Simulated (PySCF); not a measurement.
HBe, charge +1, singlet, at a GFN2-xTB geometry (such geometries of metal compounds can be far from the true shape), atoms displaced at random by about 0.08 Å a coordinate.

Input for PySCF:
```python
from pyscf import gto, scf, dft

mol = gto.Mole()
mol.atom = '''
    Be   -0.05587388   -0.11143614   -0.24111267
    H    -0.11236485   -0.02443032    1.12666495
'''
mol.basis = '6-31g'
mol.charge = 1
mol.verbose = 4
mol.build()

mf = dft.RKS(mol)
mf.xc = 'pbe0'
mf.kernel()
g = mf.nuc_grad_method()
grad = g.kernel()
```

**Question.** Predict the HOMO energy from PySCF with PBE0/6-31G, gradient.

**Answer.** -17.04 eV

**Question.** What is the computed number of basis functions (PBE0/6-31G, gradient)?

**Answer.** 11

**Question.** What is the computed nuclear repulsion energy (PBE0/6-31G, gradient)?

**Answer.** 1.5431 Eh

**Question.** Give the total energy at the level PBE0/6-31G, gradient.

**Answer.** -14.909171 Ha

**Question.** What is the computed Mulliken (on the basis functions themselves) charges in atom order (PBE0/6-31G, gradient)?

**Answer.** Be1 0.94, H2 0.06

**Question.** What HOMO-LUMO gap does PBE0/6-31G, gradient give?

**Answer.** 6.48 eV
